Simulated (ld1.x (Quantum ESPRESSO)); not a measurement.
# Pseudopotential generation for silicon (Si): ultrasoft, PBE, scalar-relativistic.

ld1.x (Quantum ESPRESSO) 7.5 was run on this input:

```
&input
   title='Si', zed=14., rel=1, dft='PBE', iswitch=3,
   config='[Ne] 3s2 3p1.5 3d-2',
   nld=3, rlderiv=1.75, eminld=-3.0, emaxld=5.0, deld=0.02
 /
 &inputp
   pseudotype=3, tm=.true., lloc=-1, rcloc=1.30,
   nlcc=.true., rcore=1.05,
   which_augfun='PSQ', rmatch_augfun=0.95,
   file_pseudopw='Si.UPF', file_wfcaegen='ae.wfc', file_wfcncgen='nc.wfc', file_beta='beta', file_chi='chi', file_wfcusgen='us.wfc'
 /
5
3S  1  0   2.00   0.00  1.25  1.50  0.0
3S  1  0   0.00   2.35  1.25  1.50  0.0
3P  2  1   1.50   0.00  1.35  1.60  0.0
3P  2  1   0.00   1.05  1.35  1.60  0.0
3D  3  2  -2.00   0.20  1.35  1.60  0.0
 &test
   configts(1)='3s2 3p1.5'
 /
```

Command:

```bash
ld1.x < Si.in > Si.out
```

Output (shortened: banner, matrices, multipoles, cross overlaps and the repeated all-electron block are left out):

```
[... start of the log left out ...]
     s(1S/1S) =  1.000000  <r> =   0.1113  <r2> =    0.0167  r(max) =   0.0723
     s(2S/2S) =  1.000000  <r> =   0.5679  <r2> =    0.3855  r(max) =   0.4543
     s(2P/2P) =  1.000000  <r> =   0.5375  <r2> =    0.3647  r(max) =   0.3861
     s(3S/3S) =  1.000000  <r> =   2.1112  <r2> =    5.1656  r(max) =   1.7744
     s(3P/3P) =  1.000000  <r> =   2.6052  <r2> =    8.0398  r(max) =   2.0874

     ------------------------ End of All-electron run ------------------------

     --------------------- Generating US pseudopotential ---------------------

      Generating local potential from pseudized AE potential:
      Matching radius rcloc =   1.3000

      Local pseudo, rcloc= 1.298 Estimated cut-off energy=    13.89 Ry

      Computing core charge for nlcc:

       r > 1.06 : true rho core
       r < 1.06 : rho core = a sin(br)/r    a=   3.86  b=   2.53

      Integrated core pseudo-charge :   2.10
      Wfc-us  3S rcutus= 1.508  Estimated cut-off energy=    18.46 Ry
      Wfc-us  3S rcutus= 1.508  Estimated cut-off energy=    23.91 Ry
      Wfc-us  3P rcutus= 1.586  Estimated cut-off energy=    28.36 Ry
      Wfc-us  3P rcutus= 1.586  Estimated cut-off energy=    30.69 Ry
      Wfc-us  3D rcutus= 1.586  Estimated cut-off energy=    42.25 Ry

     Q pseudized with Bessel functions
     Expected ecutrho=     422.0529 due to l1=  2   l2=  2

 %%%%%%%%%%%%%%%%%%%%%%%%%%%%%%%%%%%%%%%%%%%%%%%%%%%%%%%%%%%%%%%%%%%%%%%%%%%%%%
     Error in routine chargeps (1):
     negative rho
 %%%%%%%%%%%%%%%%%%%%%%%%%%%%%%%%%%%%%%%%%%%%%%%%%%%%%%%%%%%%%%%%%%%%%%%%%%%%%%

     stopping ...
```

The run stopped because the spherical valence density built from the smooth waves and the augmentation charge turned negative at some radius.

The run took about 0.12 s on one core of a shared server CPU.
